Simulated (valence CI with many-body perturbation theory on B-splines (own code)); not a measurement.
**E1 line list for Mt⁵⁺**

Computed by valence CI with perturbative core correlation (CI+MBPT): four valence electrons over a frozen Dirac-Fock core [Rn] 5f14, radial functions for each j: 7 s, 7 p, 8 d, 6 f, 4 g, 1 h, with the one-electron correlation potential Σ1 (screened to all orders), the two-electron term Σ2, the three-electron term Σ3, Breit, model QED; selected single and double excitations, second order for the rest, scaled by the run's own slope (own B-spline code, finite nucleus).

No measured spectrum was set against this ion. As an estimate, terms of the open shell hold to 2 to 4 % of their energy, and close levels can change places; different configurations can be misplaced against each other by 1,000 to 8,000 cm⁻¹. Among the levels kept, up to 320 cm⁻¹ of a level comes from second order outside the variational space, and about a tenth of that is noise between levels of different J, which matters for small intervals. The start configuration was taken from a lighter ion of the sequence.

Lines 301 to 350 of 600 in falling wavelength, among levels below 251950 cm⁻¹, chosen from the strongest by gf and those to the six lowest levels. Wavelengths and rates use the calculated energies, so an error of 2000 cm⁻¹ moves a line at 69.60 nm by 1.4 % and its rate by three times that or more. Electric multipoles are in the length gauge, E1 and E2 with the static RPA response of the core. Weak lines are less certain than strong ones. Lines between different terms over intervals too small for the method are left out, as are lines whose strength nearly cancels. Where a level lies close to another of its J and parity, the split of strength between their lines is uncertain. The highest levels of a list are the least certain.

Levels are named by their leading jj configuration (3d3/2^4 stands for four electrons in 3d with j = 3/2), which in mixed levels can hold well under half, so a name can repeat and another be missing. Letters in brackets count levels of one name in rising energy.

```csv
λ vac (nm),Upper,Lower,A (s⁻¹),log gf,Branch %
69.60,(6d3/2^2 6d5/2 7p3/2) J=2 [c],(6d3/2^2 6d5/2 7s) J=3 [a],1.81e+09,-0.18,20.1
69.57,(6d3/2 6d5/2^2 7p3/2) J=2 [e],(6d3/2 6d5/2^2 7s) J=2 [b],2.68e+09,-0.01,25.4
69.46,(6d3/2 6d5/2 7s 7p1/2) J=1 [d],(6d3/2 6d5/2^3) J=1 [b],1.04e+09,-0.64,14.3
69.46,(6d3/2^3 7p3/2) J=3,(6d3/2^2 6d5/2^2) J=3 [a],6.70e+08,-0.47,8.9
69.41,(6d3/2^2 6d5/2 7p3/2) J=4 [b],(6d3/2 6d5/2^3) J=5,9.59e+08,-0.21,10.8
69.37,(6d3/2 6d5/2 7s 7p1/2) J=2 [a],(6d3/2^2 6d5/2 7s) J=2 [b],7.97e+08,-0.54,11.7
69.33,(6d3/2 6d5/2^2 7p1/2) J=2 [d],(6d3/2^3 7s) J=1,1.53e+09,-0.26,25.0
69.33,(6d3/2^2 6d5/2 7p1/2) J=3 [c],(6d3/2^3 6d5/2) J=4,3.74e+08,-0.72,13.1
69.27,(6d3/2^2 7s 7p1/2) J=2,(6d3/2^3 6d5/2) J=3,9.65e+07,-1.46,6.8
69.24,(6d5/2^2 7s 7p1/2) J=3 [a],(6d3/2 6d5/2^2 7s) J=4 [b],1.10e+09,-0.26,19.2
69.20,(6d3/2^2 6d5/2 7p3/2) J=3 [e],(6d3/2^2 6d5/2 7s) J=3 [b],5.71e+08,-0.54,7.4
69.16,(6d3/2^2 6d5/2 7p1/2) J=1 [b],(6d3/2^3 6d5/2) J=1,1.36e+09,-0.53,29.1
69.15,(6d3/2 6d5/2^2 7p1/2) J=3 [b],(6d3/2^2 6d5/2^2) J=3 [a],5.03e+08,-0.60,7.4
69.11,(6d3/2^2 6d5/2 7p3/2) J=4 [b],(6d3/2^2 6d5/2^2) J=4 [c],8.91e+08,-0.24,10.1
69.05,(6d5/2^2 7s 7p1/2) J=4,(6d3/2 6d5/2^2 7s) J=4 [b],3.50e+08,-0.65,5.8
69.05,(6d5/2^2 7s 7p1/2) J=5,(6d3/2 6d5/2^2 7s) J=5 [a],2.11e+09,0.22,47.0
68.95,(6d3/2^2 7s 7p1/2) J=1 [b],(6d3/2^2 6d5/2^2) J=1,3.96e+09,-0.07,39.7
68.93,(6d3/2 6d5/2^2 7p1/2) J=1 [b],(6d3/2^2 6d5/2^2) J=2 [a],1.33e+09,-0.55,20.1
68.93,(6d3/2 6d5/2^2 7p3/2) J=3 [f],(6d3/2 6d5/2^2 7s) J=4 [c],1.03e+09,-0.29,9.5
68.89,(6d3/2 6d5/2^2 7p3/2) J=3 [e],(6d3/2 6d5/2^2 7s) J=3 [a],4.84e+08,-0.62,5.6
68.88,(6d3/2 6d5/2^2 7p3/2) J=4 [b],(6d3/2 6d5/2^2 7s) J=4 [a],1.47e+09,-0.03,26.8
68.88,(6d3/2^2 6d5/2 7p1/2) J=2 [c],(6d3/2^3 6d5/2) J=2,1.11e+09,-0.40,34.0
68.85,(6d3/2 6d5/2^2 7p3/2) J=2 [b],(6d3/2 6d5/2^3) J=1 [b],6.84e+08,-0.61,7.9
68.82,(6d3/2^2 7s 7p1/2) J=0,(6d3/2^3 7s) J=1,2.77e+09,-0.71,56.7
68.80,(6d3/2^2 6d5/2 7p3/2) J=5 [b],(6d3/2 6d5/2^3) J=5,2.92e+08,-0.64,2.6
68.79,(6d3/2 6d5/2^2 7p1/2) J=4 [a],(6d3/2^3 6d5/2) J=3,4.09e+07,-1.58,1.8
68.70,(6d3/2^2 6d5/2 7p3/2) J=2 [a],(6d3/2^2 6d5/2^2) J=2 [c],1.21e+09,-0.37,16.5
68.68,(6d3/2^2 6d5/2 7p3/2) J=3 [d],(6d3/2^2 6d5/2 7s) J=2 [b],4.07e+08,-0.70,4.9
68.62,(6d3/2^3 7p3/2) J=2,(6d3/2^2 6d5/2^2) J=1,1.64e+09,-0.24,17.0
68.52,(6d3/2 6d5/2^2 7p1/2) J=3 [a],(6d3/2^3 6d5/2) J=3,2.23e+08,-0.96,7.1
68.51,(6d3/2 6d5/2^2 7p1/2) J=3 [b],(6d3/2^2 6d5/2^2) J=4 [a],5.73e+08,-0.55,8.4
68.45,(6d5/2^3 7p1/2) J=3,(6d3/2 6d5/2^3) J=3 [b],4.76e+08,-0.63,11.7
68.43,(6d5/2^2 7s 7p1/2) J=3 [b],(6d3/2 6d5/2^2 7s) J=2 [b],3.84e+08,-0.72,4.1
68.37,(6d3/2 6d5/2 7s 7p1/2) J=3 [b],(6d3/2^2 6d5/2 7s) J=3 [a],6.85e+08,-0.47,18.8
68.26,(6d3/2 6d5/2^2 7p1/2) J=2 [d],(6d3/2^3 7s) J=2,1.13e+09,-0.41,18.4
68.24,(6d5/2^2 7s 7p1/2) J=3 [b],(6d3/2 6d5/2^2 7s) J=3 [a],1.34e+09,-0.18,14.3
68.18,(6d3/2^2 6d5/2 7p1/2) J=3 [c],(6d3/2^3 6d5/2) J=2,1.22e+08,-1.22,4.3
68.17,(6d3/2 6d5/2 7s 7p1/2) J=4 [b],(6d3/2 6d5/2^3) J=5,4.12e+08,-0.59,5.5
68.13,(6d3/2 6d5/2 7s 7p1/2) J=2 [a],(6d3/2 6d5/2^3) J=1 [a],6.94e+08,-0.62,10.2
68.11,(6d3/2 6d5/2^2 7p1/2) J=4 [a],(6d3/2^3 6d5/2) J=4,7.15e+07,-1.35,3.1
68.08,(6d3/2^2 6d5/2 7p3/2) J=3 [c],(6d3/2^2 6d5/2 7s) J=3 [a],4.53e+08,-0.66,4.9
68.08,(6d3/2 6d5/2^2 7p1/2) J=1 [b],(6d3/2^2 6d5/2^2) J=0,7.14e+08,-0.83,10.8
67.95,(6d3/2^2 6d5/2 7p3/2) J=1 [c],(6d3/2 6d5/2^3) J=1 [a],1.04e+09,-0.67,10.8
67.89,(6d3/2 6d5/2 7s 7p1/2) J=4 [b],(6d3/2^2 6d5/2^2) J=4 [c],7.63e+08,-0.32,10.2
67.83,(6d3/2 6d5/2^2 7p3/2) J=5 [d],(6d3/2 6d5/2^2 7s) J=4 [b],8.51e+08,-0.19,11.0
67.73,(6d3/2^2 6d5/2 7p3/2) J=3 [f],(6d3/2^2 6d5/2 7s) J=4 [b],1.54e+09,-0.13,14.3
67.72,(6d3/2^2 6d5/2 7p3/2) J=3 [f],(6d3/2^2 6d5/2 7s) J=3 [b],1.12e+09,-0.27,10.4
67.72,(6d3/2^2 6d5/2 7p3/2) J=4 [b],(6d3/2^2 6d5/2 7s) J=3 [a],4.29e+08,-0.58,4.8
67.52,(6d3/2^2 6d5/2 7p3/2) J=4 [c],(6d3/2^2 6d5/2 7s) J=5,4.75e+08,-0.53,5.7
67.50,(6d3/2 6d5/2 7s 7p1/2) J=3 [c],(6d3/2^2 6d5/2^2) J=4 [c],9.66e+08,-0.34,12.6
```

Time and hardware: the calculation behind this took 6.3 min of wall time on one thread of Intel Xeon at 2.3 GHz. The host was shared, so the time is rough.
